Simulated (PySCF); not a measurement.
## Levels of Pa⁶²⁺ from EOM-EA-GCCSD

Reference: closed-shell Pa⁶³⁺, [Ar] 3d10; one electron is added. Calculated with PySCF 2.14, two-component X2C-1e with screened spin-orbit coupling, an even-tempered Gaussian basis (17 s from 7.2 bohr⁻², ratio 2.6; 15 p from 9.4 bohr⁻², ratio 2.6; 10 d from 9.4 bohr⁻², ratio 2.6; 5 f from 9.6 bohr⁻², ratio 2.8); frozen [Ar]; the 96 highest virtual spinors dropped; of the others 70 kept and the rest restored at second order. No Breit or QED terms. Binding energies in eV.

```tsv
level	Koopmans	second order	EOM-CCSD
4s1/2	4450.6	4452.1	4452.1
4p1/2	4306.1	4307.7	4307.7
4p3/2	3991.6	3992.9	3992.9
```

Electric-dipole lines between these computed levels:

```
lower  upper  ΔE (eV)  vacuum wavelength (nm)
4s1/2  4p1/2   144.41                   8.585
4s1/2  4p3/2   459.24                   2.700
```

For comparison, the ionisation energy of Pa⁶²⁺ is 4454 ± 5 eV (semi-empirical (NIST evaluation); NIST Atomic Spectra Database, ionization energies).

Time and hardware: the PySCF run behind this took 4 s of wall time on one thread of AMD EPYC 9R45. The host was shared with other jobs, which can slow a run. Work shared with other runs, such as the integrals, isn't counted.
